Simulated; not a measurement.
Pu+, configuration [Rn] 5f5 7s1.5 7p0.5 (fractional occupations, a model configuration).

Calculated with a radial shooting solver on a logarithmic mesh with Libxc functionals: Dirac Kohn-Sham, PBE, spin-unpolarised, spherical densities, finite nucleus; open shells are shared between the two j in proportion to 2j + 1; Fermi nuclear charge, rms radius 5.8948 fm.

Energy parts (hartree):
| part | energy |
|---|---|
| total | -29669.3182 |
| kinetic | 36705.9261 |
| electron-nucleus | -76876.8633 |
| Hartree | 10999.2644 |
| exchange-correlation | -497.6453 |

Orbitals (lengths in bohr, moments of r in powers of bohr; r(90%) holds 90 % of the orbital's charge):
orbital      occ.  eigenvalue (hartree)      <r^2>  r(90%)
1s1/2           2             -4479.053  0.0002466  0.0246
2s1/2           2             -843.7753   0.003618  0.0867
2p1/2           2             -815.2295   0.002477  0.0749
2p3/2           4             -658.6498   0.003639  0.0888
3s1/2           2             -214.7819    0.02341   0.211
3p1/2           2             -201.5617    0.02096   0.202
3p3/2           4             -165.2813    0.02705   0.229
3d3/2           4             -144.1328    0.02024   0.204
3d5/2           6             -136.8581    0.02186   0.211
4s1/2           2             -55.70559     0.1081   0.443
4p1/2           2             -49.66381     0.1074   0.445
4p3/2           4             -40.10228     0.1344   0.497
4d3/2           4             -30.43113     0.1330   0.503
4d5/2           6             -28.68391     0.1415   0.518
4f5/2           6             -15.96181     0.1335   0.523
4f7/2           8             -15.49794     0.1376   0.530
5s1/2           2             -12.78004     0.4582   0.903
5p1/2           2             -10.38792     0.4950   0.944
5p3/2           4              -8.06467     0.6196    1.06
5d3/2           4              -4.54223     0.7756    1.20
5d5/2           6              -4.19552     0.8287    1.24
6s1/2           2              -2.20275      2.207    2.00
6p1/2           2              -1.49945      2.749    2.25
6p3/2           4              -1.11550      3.645    2.60
5f5/2     2.14286              -0.51115      2.078    2.09
5f7/2     2.85714              -0.47007      2.214    2.16
7s1/2         1.5              -0.39033      14.20    5.11
7p1/2    0.166667              -0.25827      20.94    6.25
7p3/2    0.333333              -0.21672      26.81    7.05

The highest occupied level is 7p3/2 at -5.897 eV. Summed over all electrons, <r^2> = 86.14 bohr^2, which gives a Langevin (diamagnetic) susceptibility term of -68.2 x 10^-6 cm^3/mol.

The calculation behind this took 0.32 s (wall time) on one thread (processor not recorded).
